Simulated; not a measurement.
Reaction (formal exchange of groups at the Si–C bond): `FCNC[SiH3]` + `C#COC` → `C#COC[SiH3]` + `CNCF`

Gas-phase electronic energies from the program, PBE0-D4/def2-TZVP geometries. CCSD(T)/CBS adds triple-zeta CCSD(T) − MP2 to the extrapolated MP2 energy (def2 sets, frozen cores). This one scheme is used for every species. Functionals use def2-TZVPP. Each species was taken in one conformer, which may not be the lowest.

`FCNC[SiH3]`:

Z-matrix (Å, degrees):
```
C
N 1 1.400
F 1 1.407 2 113.5
H 1 1.092 2 110.2 3 119.0
H 1 1.093 2 110.1 3 -118.5
C 2 1.454 1 116.5 3 62.8
H 2 1.011 1 111.8 3 -68.3
Si 6 1.884 2 111.1 1 174.4
H 6 1.099 2 113.2 1 -61.2
H 6 1.096 2 108.4 1 56.4
H 8 1.485 6 110.8 2 -65.4
H 8 1.487 6 109.7 2 173.5
H 8 1.489 6 109.3 2 54.2
```

`C#COC`:

Cartesian coordinates in Å:
```
C -1.931 -0.097 -0.780
C -0.737 0.013 -0.751
O 0.548 0.135 -0.750
C 1.157 0.049 0.544
H -2.988 -0.192 -0.822
H 0.779 0.845 1.188
H 2.225 0.170 0.382
H 0.948 -0.924 0.991
```

`C#COC[SiH3]`:

Cartesian coordinates in Å:
```
C -1.716 1.844 -0.677
C -1.523 0.782 -0.153
O -1.346 -0.367 0.409
C -0.020 -0.594 0.942
Si 1.328 -0.736 -0.390
H -1.897 2.777 -1.151
H 0.213 0.195 1.663
H -0.100 -1.535 1.490
H 1.544 0.555 -1.084
H 0.945 -1.785 -1.368
H 2.572 -1.137 0.319
```

`CNCF`:

Z-matrix (Å, degrees):
```
C
N 1 1.449
H 1 1.096 2 113.8
H 1 1.093 2 109.0 3 120.6
H 1 1.091 2 109.5 3 -121.9
C 2 1.397 1 116.4 3 -64.1
H 2 1.010 1 112.3 3 66.8
F 6 1.411 2 113.7 1 63.1
H 6 1.092 2 110.4 1 -177.9
H 6 1.093 2 110.2 1 -55.3
```

```json
{"species": "`FCNC[SiH3]`", "CAM-B3LYP energy (Eh)": "-525.12073"}
{"species": "`C#COC`", "CAM-B3LYP energy (Eh)": "-191.83171"}
{"species": "`C#COC[SiH3]`", "CAM-B3LYP energy (Eh)": "-482.53093"}
{"species": "`CNCF`", "CAM-B3LYP energy (Eh)": "-234.41867"}
```

(1) Work out ΔE.

Largest T1 diagnostic among the species: 0.013.

Answers

(1) ΔE = (-482.53093) + (-234.41867) − (-525.12073) − (-191.83171) = 0.00284 Eh = +7.5 kJ/mol. CCSD(T)/CBS gives +7.1 kJ/mol.

Leaving LDA and LC-ωPBE aside and taking each functional with its dispersion term where it has one, the values, not all of them listed here, spread over 4.5 kJ/mol, from BLYP-D4 to PBE-QIDH.

Wall-clock times of runs on species here (8 to 13 atoms): BLYP-D4/def2-TZVPP single point (4 runs), 1.8 to 6 s each; PBE0-D4/def2-TZVPP single point (4 runs), 2.5 to 3.8 s each; LC-wPBE/def2-TZVPP single point (4 runs), 2.3 to 7.5 s each; PBE0-D4/def2-TZVP relaxation (4 runs), 18 to 52 s each; CCSD(T)/def2-TZVPP single point (4 runs), 72 s to 3.5 min each; PBE0-D4/def2-TZVP vibrational analysis (3 runs), 1.8 to 6.8 min each. They ran on 2 to 4 threads of AMD EPYC 7B13 or Arm Neoverse V2 (where recorded). Some hosts were shared, so the times are rough. The program was a development build.
